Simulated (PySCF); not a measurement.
Planning a shielding job on ZrF4(en), `[F][Zr]1([F])([F])([F])<-[NH2]CC[NH2]->1`.

Method: GIAO KT2/pcSseg-1 Zr:def2-TZVP NMR shielding, core potentials past Kr, else non-relativistic, gas phase (PySCF 2.14.0, density-fitted response routines). Geometry: PBE0-D3(BJ)/def2-SVP. Work: shieldings, density fitting. The command runs a driver script over a list of jobs; the input below is this job's line of settings and its coordinates in Å.

Command:
```bash
OMP_NUM_THREADS=1 python probes_run.py task.json out
```

Input:
```
{"job": {"kind": "nmr", "xc": "KT2", "basis": {"default": "pcSseg-1", "Zr": "def2-TZVP"}, "pop": false}, "charge": 0, "multiplicity": 1}
Zr    -1.293201    -1.316966     0.010814
F     -0.876754    -0.923599     1.883955
F     -0.913981    -0.897961    -1.864931
N      1.101650    -0.917542     0.011889
C      1.397736     0.467086    -0.356984
C      0.441612     1.411119     0.351076
N     -0.940065     1.084531    -0.001503
H      1.397022    -1.116432     0.968496
H      1.579788    -1.573151    -0.605180
H      2.437839     0.755356    -0.125955
H      1.263253     0.554024    -1.446042
H      0.542005     1.289847     1.440559
H      0.707064     2.454361     0.107068
H     -1.156531     1.373255    -0.956331
H     -1.598748     1.550051     0.621793
F     -3.191734    -0.986686     0.017804
F     -0.925494    -3.207892     0.003721
```

Hardware: Arm Neoverse V1, one thread, no GPU, shared host with 32 logical CPUs at a one-minute load of 26. PySCF's memory limit was set to 2400 MB.

**Question.** How large is the basis?

**Answer.** 216 functions for 82 electrons, with 1161 fitting functions; the fitted three-index integrals, 1161 × 216 × 217/2 numbers of 8 bytes, come to 210 MiB.

**Question.** Which is nearest to the wall time?
A. 67 min
B. 67 s
C. 8.9 min
D. 8.3 s

**Answer.** B. The run took 67 s. The SCF took 16 cycles.

**Question.** Estimate the peak memory.

**Answer.** About 1.1 GiB. Peak memory is the resident size of the whole Python process, interpreter and libraries included.

The SCF part of the output:
```
coarse grid: 69784 points
cycle   1  E = -643.7976186274  dE = -3.353e+00  |g| = 2.743e+00  |ddm| = 5.389e+00
cycle   2  E = -579.8445896289  dE =  6.395e+01  |g| = 1.094e+01  |ddm| = 4.664e+01
cycle   3  E = -644.8594420226  dE = -6.501e+01  |g| = 1.891e+00  |ddm| = 4.653e+01
cycle   4  E = -645.0224650480  dE = -1.630e-01  |g| = 2.006e+00  |ddm| = 2.554e+00
cycle   5  E = -645.6741137291  dE = -6.516e-01  |g| = 2.365e-01  |ddm| = 1.006e+00
cycle   6  E = -645.6751272035  dE = -1.013e-03  |g| = 2.547e-01  |ddm| = 3.399e-01
cycle   7  E = -645.6867406928  dE = -1.161e-02  |g| = 7.271e-02  |ddm| = 1.628e-01
cycle   8  E = -645.6875304365  dE = -7.897e-04  |g| = 2.588e-02  |ddm| = 5.264e-02
cycle   9  E = -645.6876557333  dE = -1.253e-04  |g| = 2.616e-03  |ddm| = 1.675e-02
cycle  10  E = -645.6876567871  dE = -1.054e-06  |g| = 1.380e-03  |ddm| = 2.563e-03
final grid: 148200 points
cycle  11  E = -645.6870585524  dE =  2.802e-07  |g| = 3.035e-03  |ddm| = 5.076e-03
cycle  12  E = -645.6870513318  dE =  7.221e-06  |g| = 6.943e-03  |ddm| = 6.316e-03
cycle  13  E = -645.6870602099  dE = -8.878e-06  |g| = 8.385e-04  |ddm| = 4.282e-03
cycle  14  E = -645.6870603412  dE = -1.314e-07  |g| = 9.168e-05  |ddm| = 5.299e-04
cycle  15  E = -645.6870603428  dE = -1.581e-09  |g| = 1.504e-05  |ddm| = 6.722e-05
cycle  16  E = -645.6870603428  dE = -1.614e-11  |g| = 1.256e-05  |ddm| = 1.451e-05
converged SCF energy = -645.6870603428
```

On the final grid dE counts from the start density on that grid.

Other jobs ran on the host; a repeat could differ by tens of per cent or more.
